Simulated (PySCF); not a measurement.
Two species compared at the same levels of theory.

First species: C6H3F3.
SMILES: `C#CC(=C)C(=C(F)F)F`

Second species: C5H2NO2 (charge -1).
Numbering: `[N:1]#[C:2][C:3]#[C:4][CH2:5][C:6](=[O:7])[O-:8]` (hydrogens: H9, H10 on C5)

Structure used (GFN2-xTB), in Å, numbered top down from 1:
```xyz
10
C5H2NO2 angstrom
N      3.8048    1.2140   -0.8712
C      2.7561    0.8959   -0.4936
C      1.5465    0.5330   -0.0291
C      0.4762    0.2240    0.4702
C     -0.7882   -0.1586    0.9367
C     -1.7230   -0.6930   -0.3587
O     -1.6242   -1.8917   -0.5506
O     -2.3747    0.1996   -0.8708
H     -1.3339    0.6797    1.3715
H     -0.7308   -0.9983    1.6305
```

Levels: PBE0/def2-SVPD for HOMO energy, LUMO energy, HOMO–LUMO gap, static isotropic polarisability and electronic spatial extent ⟨r²⟩ about the centre of nuclear charge; TDDFT PBE0/def2-SVPD for lowest singlet excitation; TDA PBE0/def2-SVPD for lowest triplet excitation (Tamm–Dancoff); GFN2-xTB for rotational constant A and rotational constant C. Geometries: GFN2-xTB. All species are isolated and taken at one optimised geometry, non-relativistic unless stated; the electronic structure was computed with PySCF and density fitting.

The conformers computed, where there is a choice (atom-mapped SMILES and torsion angles):
- `[CH:1]#[C:2][C:3](=[CH2:4])[C:5]([F:6])=[C:7]([F:8])[F:9]`: C2–C3–C5–F6 180°
- `[N:1]#[C:2][C:3]#[C:4][CH2:5][C:6](=[O:7])[O-:8]`: C4–C5–C6–O7 91°

Values for the first species:

```
HOMO energy                                                       : -7.09 eV
LUMO energy                                                       : -1.69 eV
HOMO–LUMO gap                                                     : 5.40 eV
Lowest singlet excitation                                         : 5.20 eV
Lowest triplet excitation (Tamm–Dancoff)                          : 2.86 eV
Static isotropic polarisability                                   : 76.2 au
Electronic spatial extent ⟨r²⟩ about the centre of nuclear charge : 1156 bohr²
Rotational constant A                                             : 2.230 GHz
Rotational constant C                                             : 0.893 GHz
```

Task: Estimate the same properties for the second species, and the change in each.

Result: 
```tsv
property	first	second	second less first
HOMO energy	-7.09 eV	-2.50 eV	+4.59 eV
LUMO energy	-1.69 eV	2.50 eV	+4.19 eV
HOMO–LUMO gap	5.40 eV	5.00 eV	-0.40 eV
lowest singlet excitation	5.20 eV	3.72 eV	-1.48 eV
lowest triplet excitation (Tamm–Dancoff)	2.86 eV	3.38 eV	+0.52 eV
static isotropic polarisability	76.2 au	91.2 au	+15.0 au
electronic spatial extent ⟨r²⟩ about the centre of nuclear charge	1156 bohr²	1316 bohr²	+160 bohr²
rotational constant A	2.230 GHz	5.925 GHz	+3.695 GHz
rotational constant C	0.893 GHz	0.839 GHz	-0.054 GHz
```

On the first: No computed singlet falls in the visible range (750 to 380 nm, 1.65 to 3.26 eV); S1 lies 1.94 eV above its blue end. In wavenumbers S1 is 41900 cm⁻¹ (1 eV = 8065.54 cm⁻¹).

On the second: S1 lies 1.28 eV below the HOMO–LUMO gap; its leading configuration is HOMO→LUMO, weight 0.97. The polarisability is 13.51 Å³ as a volume (1 au = 0.148185 Å³), or 1.63 au for each of the 56 electrons.

Timing: of two timed runs behind this (TDDFT PBE0/def2-SVPD; inputs of 10 to 12 atoms), the shorter took 20 s of wall time and the longer 51 s, on one thread of Arm Neoverse V2 or Intel Xeon Platinum 8259CL. The hosts were shared with other jobs.
